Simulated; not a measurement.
System: chloro(2-methylpropyl)silane, C₄H₁₁ClSi (charge 0, singlet). SMILES: CC(C)C[SiH2]Cl
Structure (B3LYP-D3(BJ)/def2-TZVP minimum search):
```
C
H 1 1.0945
C 1 1.5288 2 107.88
H 3 1.0913 1 112.00 2 -56.79
H 3 1.0914 4 107.54 1 -121.96
H 3 1.0937 4 107.77 5 -115.94
C 1 1.5293 2 107.89 3 119.77
H 7 1.0918 1 111.27 2 60.38
H 7 1.0921 8 107.99 1 122.17
H 7 1.0936 8 107.81 9 116.23
C 1 1.5386 2 107.60 3 -120.98
H 11 1.0948 1 109.66 2 -63.91
H 11 1.0981 12 105.95 1 118.34
Si 11 1.8697 12 107.00 13 113.75
H 14 1.4775 11 113.12 12 -168.02
H 14 1.4786 15 109.20 4 -167.36
Cl 14 2.0776 15 106.84 16 -115.85
```

Atomisation energy built up term by term with the program (kcal/mol; UHF references for open shells; valence terms freeze the core; atomic spin-orbit terms are left out). Basis-set limits of correlation are two-point, X^-3; Hartree-Fock from the larger set.

| term | basis | kcal/mol |
|---|---|---|
| Hartree-Fock | cc-pV(Q+d)Z | 1168.30 |
| CCSD correlation | CBS(cc-pV(T+d)Z,cc-pV(Q+d)Z) | 340.89 |
| (T) | CBS(cc-pV(T+d)Z,cc-pV(Q+d)Z) | 19.38 |
| core correlation | cc-pwCVTZ | 4.65 |
| scalar relativity (X2C) | cc-pVTZ-DK against cc-pVTZ | -1.67 |
| sum: De |  | 1531.5 |

(T) makes 1.3 % of the CCSD(T) atomisation energy; under 5 % is typical of single-reference molecules.
